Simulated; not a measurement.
All-electron atom: Nd4+ in [Xe] 4f2 (the NIST ground configuration).

Calculated with a radial shooting solver on a logarithmic mesh with Libxc functionals: scalar-relativistic Kohn-Sham, PBE, spin-polarised, spherical densities, point nucleus; open shells are filled with parallel spins first (spin-orbit coupling, left out, can overturn this in heavy ions).

Energy parts (hartree):
| part | energy |
|---|---|
| total | -9621.1053 |
| kinetic | 10241.0306 |
| electron-nucleus | -23264.2041 |
| Hartree | 3622.4573 |
| exchange-correlation | -220.3892 |

Orbitals (lengths in bohr, moments of r in powers of bohr; r(max) is where P^2 peaks):
| orbital | occ. | eigenvalue (hartree) | r(max) |
|---|---|---|---|
| 1s down | 1 | -1596.911 | 0.01510 |
| 1s up | 1 | -1596.911 | 0.01510 |
| 2s up | 1 | -259.8900 | 0.08549 |
| 2s down | 1 | -259.8898 | 0.08549 |
| 2p up | 3 | -232.5081 | 0.06893 |
| 2p down | 3 | -232.5079 | 0.06893 |
| 3s up | 1 | -57.95362 | 0.2438 |
| 3s down | 1 | -57.92873 | 0.2438 |
| 3p up | 3 | -49.32019 | 0.2388 |
| 3p down | 3 | -49.29544 | 0.2388 |
| 3d up | 5 | -37.34215 | 0.1962 |
| 3d down | 5 | -37.32299 | 0.1961 |
| 4s up | 1 | -13.07622 | 0.5642 |
| 4s down | 1 | -13.01085 | 0.5641 |
| 4p up | 3 | -10.23419 | 0.5885 |
| 4p down | 3 | -10.16879 | 0.5883 |
| 4d up | 5 | -6.18992 | 0.6153 |
| 4d down | 5 | -6.12484 | 0.6151 |
| 5s up | 1 | -3.06741 | 1.281 |
| 5s down | 1 | -3.03304 | 1.286 |
| 5p up | 3 | -2.31125 | 1.424 |
| 5p down | 3 | -2.28536 | 1.431 |
| 4f up | 2 | -1.85566 | 0.6360 |
| 4f down | 0 | -1.79632 | 0.6365 |

The highest occupied level is 4f up at -50.495 eV. Spin moment in Bohr magnetons: 2.

The run behind this took 0.27 s (wall time) on one thread (processor not recorded).
